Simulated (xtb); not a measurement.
C₅H₁₅NSi, charge -1, doublet, from a rough starting geometry (a state made from the parent by changing its charge; the spin is typed, not shown lowest); GFN2-xTB run with xtb 6.7.1.

xtb was given this input:
```
$ xtb mol.xyz --gfn 2 --chrg -1 --uhf 1 --opt vtight --json

# file mol.xyz
22

C      1.71368213    -1.02511731     1.10533340
N      1.11912163    -0.06082059     0.23589905
C      2.00369729     0.31712561    -0.90964595
Si    -0.63881125     0.10675897     0.03573782
C     -1.46013135    -1.15513619    -0.99877931
C     -1.32995473     0.12699955     1.75290765
C     -0.94930654     1.88796176    -0.85801752
H      1.01897839    -1.20628472     1.81462800
H      1.86260038    -1.93692366     0.53657448
H      2.68302347    -0.63370921     1.42771747
H      2.18731626    -0.54909183    -1.58405317
H      1.52732533     1.15236495    -1.53407774
H      2.97862284     0.63458463    -0.53084370
H     -1.27513579    -2.27163097    -0.56740230
H     -2.56291112    -1.05213876    -1.13672651
H     -1.11476499    -1.27483507    -2.03159825
H     -0.81238029     0.77880603     2.43865874
H     -1.31558193    -0.84483096     2.17182868
H     -2.43153747     0.49442701     1.78875761
H     -2.01343142     2.05512557    -0.71426313
H     -0.64863860     1.83057050    -1.82348559
H     -0.35448131     2.64186085    -0.35809776
```

Question: Predict the main parts of the log of this xtb run.

Answer: 
```
   ID    Z sym.   atoms
    1    6 C      1, 3, 5-7
    2    7 N      2
    3   14 Si     4
    4    1 H      8-22

           -------------------------------------------------
          |                Calculation Setup                |
           -------------------------------------------------

           -------------------------------------------------
          |                 G F N 2 - x T B                 |
           -------------------------------------------------

          ...................................................
          :                      SETUP                      :
          :.................................................:
          :  # basis functions                  49          :
          :  # atomic orbitals                  48          :
          :  # shells                           30          :
          :  # electrons                        45          :
          :  max. iterations                   250          :
          :  Hamiltonian                  GFN2-xTB          :
          :  restarted?                      false          :
          :  GBSA solvation                  false          :
          :  PC potential                    false          :
          :  electronic temp.          300.0000000     K    :
          :  accuracy                    1.0000000          :
          :  -> integral cutoff          0.2500000E+02      :
          :  -> integral neglect         0.1000000E-07      :
          :  -> SCF convergence          0.1000000E-05 Eh   :
          :  -> wf. convergence          0.1000000E-03 e    :
          :  Broyden damping             0.4000000          :
          :  net charge                         -1          :
          :  unpaired electrons                  1          :
          ...................................................

 iter      E             dE          RMSdq      gap      omega  full diag
   1    -23.2650192 -0.232650E+02  0.423E+00    0.28       0.0  T
   2    -23.3264173 -0.613982E-01  0.281E+00    0.34       1.0  T
   3    -23.3283032 -0.188586E-02  0.163E+00    0.40       1.0  T
   4    -23.3288047 -0.501464E-03  0.510E-01    0.51       1.0  T
   5    -23.3290308 -0.226104E-03  0.301E-01    0.53       1.0  T
   6    -23.3290150  0.157707E-04  0.159E-01    0.55       1.0  T
   7    -23.3290431 -0.280558E-04  0.101E-01    0.55       1.0  T
   8    -23.3290646 -0.215784E-04  0.931E-02    0.55       1.0  T
   9    -23.3290737 -0.909460E-05  0.629E-02    0.55       1.0  T
  10    -23.3290780 -0.430731E-05  0.277E-02    0.55       1.0  T
  11    -23.3290797 -0.169930E-05  0.103E-02    0.55       2.1  T
  12    -23.3290798 -0.597002E-07  0.269E-03    0.55       7.9  T
  13    -23.3290798 -0.478672E-08  0.146E-03    0.55      14.6  T
  14    -23.3290798 -0.213433E-08  0.501E-04    0.55      42.6  T
  15    -23.3290798 -0.119766E-09  0.158E-04    0.55     135.1  T

   *** convergence criteria satisfied after 15 iterations ***

         :::::::::::::::::::::::::::::::::::::::::::::::::::::
         ::                     SUMMARY                     ::
         :::::::::::::::::::::::::::::::::::::::::::::::::::::
         :: total energy             -22.996403593944 Eh    ::
         :: gradient norm              0.179361334306 Eh/a0 ::
         :: HOMO-LUMO gap              0.551683899999 eV    ::
         ::.................................................::
         :: SCC energy               -23.328925635940 Eh    ::
         :: -> isotropic ES            0.115811719587 Eh    ::
         :: -> anisotropic ES          0.025851775804 Eh    ::
         :: -> anisotropic XC          0.009524459027 Eh    ::
         :: -> dispersion             -0.017507177566 Eh    ::
         :: repulsion energy           0.332522041996 Eh    ::
         :: add. restraining           0.000000000000 Eh    ::
         :: total charge              -1.000000000000 e     ::
         :::::::::::::::::::::::::::::::::::::::::::::::::::::

[...]
 * total energy  :   -23.0889571 Eh     change        0.2881162E-07 Eh
 * total energy  :   -23.0889580 Eh     change       -0.9176372E-06 Eh
 * total energy  :   -23.0889580 Eh     change        0.6693886E-07 Eh
 * total energy  :   -23.0889587 Eh     change       -0.7243722E-06 Eh
 * total energy  :   -23.0889593 Eh     change       -0.5890491E-06 Eh
 * total energy  :   -23.0889596 Eh     change       -0.3252726E-06 Eh
 * total energy  :   -23.0889596 Eh     change       -0.1103462E-07 Eh
 * total energy  :   -23.0889598 Eh     change       -0.2082390E-06 Eh
 * total energy  :   -23.0889598 Eh     change        0.2195221E-07 Eh
 * total energy  :   -23.0889599 Eh     change       -0.1403462E-06 Eh
 * total energy  :   -23.0889599 Eh     change        0.2100434E-07 Eh
 * total energy  :   -23.0889600 Eh     change       -0.3788288E-07 Eh
   *** GEOMETRY OPTIMIZATION CONVERGED AFTER 68 ITERATIONS ***
         :: total energy             -23.088959950402 Eh    ::
[...]
     4  14 Si       3.418     0.303   110.659    20.624
     5   6 C        3.598    -0.184    24.805     7.207
     6   6 C        3.642    -0.169    24.204     7.073
     7   6 C        3.612    -0.185    24.720     7.178
     8   1 H        0.925     0.012     2.856     2.643
     9   1 H        0.922    -0.032     3.679     3.000
    10   1 H        0.922    -0.031     3.668     2.995
    11   1 H        0.922    -0.037     3.789     3.044
    12   1 H        0.925     0.004     2.990     2.704
    13   1 H        0.923    -0.027     3.569     2.954
    14   1 H        0.924    -0.044     3.937     3.103
    15   1 H        0.924    -0.039     3.838     3.064
    16   1 H        0.924    -0.047     4.014     3.133
    17   1 H        0.924    -0.034     3.725     3.018
    18   1 H        0.925    -0.045     3.970     3.116
    19   1 H        0.925    -0.052     4.131     3.179
    20   1 H        0.924    -0.042     3.898     3.087
    21   1 H        0.924    -0.043     3.935     3.102
    22   1 H        0.924    -0.028     3.598     2.966

 Mol. C6AA /au·bohr⁶  :       4646.065928
 Mol. C8AA /au·bohr⁸  :     115492.801476
 Mol. α(0) /au        :        107.927649

Wiberg/Mayer (AO) data.
largest (>0.10) Wiberg bond orders for each atom

 ---------------------------------------------------------------------------
     #   Z sym  total        # sym  WBO       # sym  WBO       # sym  WBO
 ---------------------------------------------------------------------------
     1   6 C    3.997 --     2 N    1.063     8 H    0.990    10 H    0.974
                             9 H    0.969
     2   7 N    3.118 --     3 C    1.069     1 C    1.063     4 Si   0.815
     3   6 C    3.997 --     2 N    1.069    12 H    0.993    13 H    0.974
                            11 H    0.970
     4  14 Si   3.075 --     2 N    0.815     7 C    0.789     6 C    0.786
                             5 C    0.776
     5   6 C    3.891 --    16 H    1.001    15 H    1.000    14 H    0.994
                             4 Si   0.776
     6   6 C    3.928 --    19 H    1.011    18 H    1.008    17 H    1.000
                             4 Si   0.786
     7   6 C    3.904 --    20 H    1.004    21 H    1.000    22 H    0.994
                             4 Si   0.789
     8   1 H    1.000 --     1 C    0.990
     9   1 H    0.999 --     1 C    0.969
    10   1 H    0.999 --     1 C    0.974
    11   1 H    0.999 --     3 C    0.970
    12   1 H    1.000 --     3 C    0.993
    13   1 H    0.999 --     3 C    0.974
    14   1 H    0.998 --     5 C    0.994
    15   1 H    0.998 --     5 C    1.000
    16   1 H    0.998 --     5 C    1.001
    17   1 H    0.999 --     6 C    1.000
    18   1 H    0.998 --     6 C    1.008
    19   1 H    0.997 --     6 C    1.011
    20   1 H    0.998 --     7 C    1.004
    21   1 H    0.998 --     7 C    1.000
    22   1 H    0.999 --     7 C    0.994
 ---------------------------------------------------------------------------

Topologies differ in total number of bonds
Writing topology from bond orders to xtbtopo.mol

molecular dipole:
                 x           y           z       tot (Debye)
 q only:        0.623      -0.139      -0.272
   full:        1.196      -0.476       0.395       3.424
molecular quadrupole (traceless):
                xx          xy          yy          xz          yz          zz
 q only:       -0.487       0.092      -4.973       3.612      -1.580       5.459
  q+dip:       -2.166       0.516      -2.052       0.751      -0.201       4.218
   full:       -1.230      -0.083      -2.596      -0.811      -0.737       3.826

optimized geometry written to: xtbopt.xyz

           -------------------------------------------------
          | TOTAL ENERGY              -23.088959950402 Eh   |
          | GRADIENT NORM               0.000089735299 Eh/α |
          | HOMO-LUMO GAP               2.691160348216 eV   |
           -------------------------------------------------
```
